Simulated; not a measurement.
A set of 12 reactions (ligand exchange), with CCSD(T)/CBS values in kJ/mol:

| reaction | ΔE |
| --- | --- |
| `C[S][Cd][N](C)C` + H–F → `C[S][Cd][F]` + `CNC` | -59.8 |
| `C[O][Ga]([CH3])[F]` + NH₃ → `C[O][Ga]([NH2])[F]` + CH₄ | -41.7 |
| `O[Si](F)(Cl)Cl` + HBr → `O[Si](F)(Cl)Br` + HCl | 6.2 |
| `O[SiH2]/C=[CH]\[GeH2][OH]` + CH₃OH → `C[O][GeH2][OH]` + `C=C[SiH2]O` | -43.4 |
| `C[SiH](Cl)Cl` + `O[SiH2]O` → `O[SiH2]O[SiH](Cl)Cl` + CH₄ | -121.4 |
| `C[N](C)[AlH2]` + `O[SiH](O)Br` → `O[SiH](Br)[O][AlH2]` + `CNC` | -69.3 |
| `[SiH3][AlH][Al]1[CH2][CH2]1` + `[AlH2][SH]` → `[AlH2][S][AlH][SiH3]` + `[CH2]1[CH2][AlH]1` | -96.4 |
| `F[SiH](F)S` + `O[SiH2]O` → `O[SiH2]O[SiH](F)F` + H₂S | -78.7 |
| `C=N/C=N/[SiH3]` + `C[SiH](N)S` → `C[SiH](S)N[SiH3]` + `C=NC=N` | -20.0 |
| `N[SiH2][SiH2]CO` + `[AsH3]` → `OC[SiH2][AsH2]` + `N[SiH3]` | -42.1 |
| `NB[SiH2][SiH3]` + `OBO` → `OBO[SiH2][SiH3]` + `BN` | -90.8 |
| `C[N]=[W]([OH])([F])([Cl])[Cl]` + HCl → `C[N]=[W]([F])([Cl])([Cl])[Cl]` + H₂O | -45.9 |

Calculated with an electronic-structure code (gas phase, PBE0-D4/def2-TZVP geometries, no zero-point term in ΔE). CCSD(T)/CBS adds triple-zeta CCSD(T) − MP2 to the extrapolated MP2 energy (def2 sets, frozen cores). This one scheme is used for every species. Double bonds are as drawn, so ΔE can hold a change between cis and trans. Functionals use def2-TZVPP. Elements past krypton have def2 core potentials. For As, Br, Cd, Ga, Ge, W outer-core shells are correlated without core-valence functions, which leaves a few kJ/mol of doubt a bond. Scalar relativity is left out up to krypton. One conformer a species, not always the lowest. Close contacts that the SMILES don't draw, and that count in the energies: H···Al 2.01 Å in `[AlH2][S][AlH][SiH3]`.

Problem. Give the mean, mean absolute and largest difference (level minus CCSD(T)/CBS, kJ/mol) for: r2SCAN-D4, PBE0-D4, ωB97X-V, ωB97M-V, B2PLYP, PBE, PBE0, MP2/def2-TZVPP, SCS-MP2/def2-TZVPP, CCSD/def2-TZVPP, CCSD(T)/def2-TZVPP, HF/def2-QZVPP, HF/CBS(def2), MP2/CBS(def2). (Estimate.)

Solution. The program gave:
```csv
level,mean,mean absolute,largest
r2SCAN-D4,1.9,4.2,-8.6
PBE0-D4,4.6,6.1,14.8
ωB97X-V,-0.5,3.4,-12.9
ωB97M-V,-1.2,3.4,-13.2
B2PLYP,-0.3,4.2,10.8
PBE,9.6,11.4,26.1
PBE0,5.2,7.6,15.4
MP2/def2-TZVPP,-0.3,4.6,19.9
SCS-MP2/def2-TZVPP,-2.0,4.3,-8.9
CCSD/def2-TZVPP,-0.4,3.3,8.2
CCSD(T)/def2-TZVPP,1.5,3.2,8.2
HF/def2-QZVPP,-13.1,17.0,-39.5
HF/CBS(def2),-13.2,17.2,-39.9
MP2/CBS(def2),-1.8,5.1,-15.1
```

The largest T1 diagnostic in the set is 0.019, for `C[N]=[W]([OH])([F])([Cl])[Cl]` (customary mark 0.02).

CCSD(T)/CBS is a level of theory with its own doubt, and the functionals carry their triple-zeta basis error, so these figures describe this set and don't rank the functionals.

Wall times of runs on species here (2 to 15 atoms): PBE0-D4/def2-TZVPP single point (44 runs), 0.15 to 13 s each on 2 to 4 threads, plus one NVIDIA H100 GPU for 6 of the runs; wB97X-V/def2-TZVPP single point (44 runs), 0.4 to 20 s each on 2 to 4 threads, plus one NVIDIA H100 GPU for 6 of the runs; MP2/def2-QZVPP single point (30 runs), 3.7 to 48 s each on 2 to 4 threads, plus one NVIDIA H100 GPU for 8 of the runs; PBE0-D4/def2-TZVP vibrational analysis (33 runs), 0.8 s to 5.2 min each on 2 to 4 threads, plus one NVIDIA H100 GPU for 4 of the runs. They ran on various AMD EPYC, Arm Neoverse and Intel Xeon processors (where recorded). Some hosts and some GPUs were shared, so the times are rough. The program was a development build.
